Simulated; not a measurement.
Z-matrix (Å, degrees):
```
C
O 1 1.411
H 1 1.095 2 109.5
H 1 1.095 2 109.5 3 -118.4
H 1 1.095 2 113.1 3 120.8
Ga 2 1.764 1 122.8 3 -120.0
F 6 1.755 2 116.4 1 -0.5
N 6 1.797 2 124.2 1 175.8
H 8 1.006 6 120.0 2 166.0
H 8 1.006 6 120.6 2 18.1
```

Total charge 0; spin multiplicity 1.

Q: List the PBE0/def2-TZVPP orbital energies in eV. (An estimate is asked.)

A: The calculation gave: Occupied: -10147.37, -1253.14, -1109.35, -1109.23, -1109.20, -672.58, -522.51, -391.30, -279.18, -151.64, -104.67, -104.43, -104.35, -31.48, -27.95, -24.57, -23.71, -23.65, -23.65, -23.40, -22.76, -18.64, -13.95, -13.86, -12.48, -12.38, -12.13, -11.24, -10.89, -10.53, -8.53, -8.30, -7.73. Lowest empty: -0.66, 0.36, 1.40, 2.04, 2.17, 2.92, 3.62, 3.80.
